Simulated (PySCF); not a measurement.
**Gas-phase XPS of dimethyl oxalate, computed**

Species: dimethyl oxalate, C4H6O4.
Structure used (PBE0-D3(BJ)/def2-SVP), in Å, numbered top down from 1:
```
atom  x, y, z in Å
C1    -2.9636   -0.1396   -0.1626
O2    -1.6245   -0.0645   -0.6221
C3    -0.6957   -0.0347    0.3199
O4    -0.8989   -0.0670    1.5007
C5     0.6963    0.0505   -0.3189
O6     0.8988    0.1048   -1.4990
O7     1.6266    0.0531    0.6223
C8     2.9657    0.1241    0.1620
H9    -3.2020    0.7185    0.4828
H10   -3.5958   -0.1335   -1.0572
H11   -3.1246   -1.0626    0.4141
H12    3.5993    0.0948    1.0552
H13    3.1948   -0.7243   -0.4997
H14    3.1349    1.0560   -0.3976
```

Method used: delta-SCF UKS SCAN, pcX-2 on the ionised atom, pcseg-1 elsewhere, spin-free X2C in PySCF. Binding energies are ΔSCF values: E(core-ionised, relaxed orbitals) − E(ground state) at a fixed geometry, referred to the vacuum level.

**Question.** Give the core binding energies atom by atom.

**Answer.** 
```csv
atom(s),environment,level,binding energy (eV),above the level's lowest (eV),count
O2/O7,ester single-bonded oxygen,O 1s,539.98,+1.82,2
O4/O6,ester carbonyl oxygen,O 1s,538.16,0.00,2
C3/C5,ester carbonyl carbon,C 1s,295.01,+2.08,2
C1/C8,methoxy carbon,C 1s,292.93,0.00,2
```

The listed C 1s values span 2.08 eV, from C1/C8 (bonded to O and 3 H) to C3/C5 (bonded to O (double bond), O and C).

The listed O 1s values span 1.82 eV, from O4/O6 (bonded to C (double bond)) to O2/O7 (bonded to 2 C). Summing the Pauling electronegativity differences to the bonded atoms, each weighted by its formal bond order, gives -1.78 for the lowest site and -1.78 for the highest; the sum is the same at every site.

**Question.** Which photon energy gives electrons from O 1s of O2 (atom 2)/O7 a kinetic energy of 50 eV, and what is their de Broglie wavelength?

**Answer.** hν = 539.98 + 50 = 589.98 eV, recoil neglected; λ = 12.264 Å/√(E/eV) = 1.73 Å.

The first atom of each set that the bonding makes equivalent was ionised and stands for the set. Isolated species at its PBE0-D3(BJ)/def2-SVP geometry (one conformer only).

The PySCF run behind this (14 atoms in its input) needed 37 s of wall time on one thread of Intel Xeon Platinum 8488C, with a peak memory of 0.54 GiB. The host was shared with other jobs, which can slow a run.
